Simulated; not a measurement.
Consider the redistribution: `CNB(F)[SiH2]Cl` + `[AlH2][SH]` → `[AlH2][SiH2]Cl` + `CNB(F)S`.

Program: an electronic-structure code. Geometries: PBE0-D4/def2-TZVP. ΔE: electronic, gas phase. CBS: MP2 limit from def2 TZ/QZ plus the TZ coupled-cluster correction, frozen cores. This one scheme is used for every species. Each species was taken in one conformer, which may not be the lowest.

`CNB(F)[SiH2]Cl`:

Z-matrix (Å, degrees):
```
C
N 1 1.447
H 1 1.093 2 111.2
H 1 1.093 2 111.2 3 120.8
H 1 1.089 2 109.3 3 -119.6
B 2 1.385 1 126.8 3 119.7
H 2 1.009 1 115.4 3 -60.3
Si 6 2.024 2 120.3 1 179.9
F 6 1.345 2 119.8 1 -0.0
Cl 8 2.080 6 107.4 2 0.2
H 8 1.486 6 113.6 2 -117.8
H 8 1.486 6 113.6 2 118.2
```

`[AlH2][SH]`:

Z-matrix (Å, degrees):
```
Al
S 1 2.181
H 1 1.579 2 116.5
H 1 1.581 2 118.9 3 -180.0
H 2 1.344 1 93.7 3 180.0
```

`[AlH2][SiH2]Cl`:

Z-matrix (Å, degrees):
```
Si
Cl 1 2.088
Al 1 2.457 2 101.6
H 1 1.488 2 106.6 3 -122.7
H 1 1.488 2 106.6 3 122.7
H 3 1.586 1 119.6 2 87.5
H 3 1.586 1 119.7 2 -88.0
```

`CNB(F)S`:

Cartesian coordinates in Å:
```
C -0.064 -1.461 -0.557
N 0.279 -0.385 0.345
B -0.068 0.954 0.182
F -0.782 1.333 -0.886
S 0.439 2.210 1.411
H -0.668 -2.225 -0.058
H -0.643 -1.062 -1.388
H 0.830 -1.942 -0.966
H 0.816 -0.657 1.151
H -0.139 3.234 0.766
```

```
         species  SCS-MP2/def2-QZVPP energy (Eh)
`CNB(F)[SiH2]Cl`                      -969.79136
    `[AlH2][SH]`                      -641.56482
`[AlH2][SiH2]Cl`                      -993.21367
       `CNB(F)S`                      -618.11953
```

(1) Work out ΔE.

Largest T1 diagnostic among the species: 0.012.

Results:

(1) ΔE = (-993.21367) + (-618.11953) − (-969.79136) − (-641.56482) = 0.02298 Eh = +60.3 kJ/mol. CCSD(T)/CBS gives +59.5 kJ/mol.

In def2-TZVPP, CCSD(T) changes the Hartree–Fock value by +4.0 kJ/mol (the triples alone add +1.1 kJ/mol) and MP2 changes it by +6.9 kJ/mol.

Wall-clock times of runs on species here (5 to 12 atoms): PBE0-D4/def2-TZVPP single point (4 runs), 1.6 to 3.2 s each on 2 to 4 threads, plus one NVIDIA H100 GPU for one of the runs; CCSD(T)/def2-QZVPP single point, 59 s on 2 threads. They ran on various AMD EPYC, Arm Neoverse and Intel Xeon processors (where recorded). Some hosts and some GPUs were shared, so the times are rough. The program was a development build.
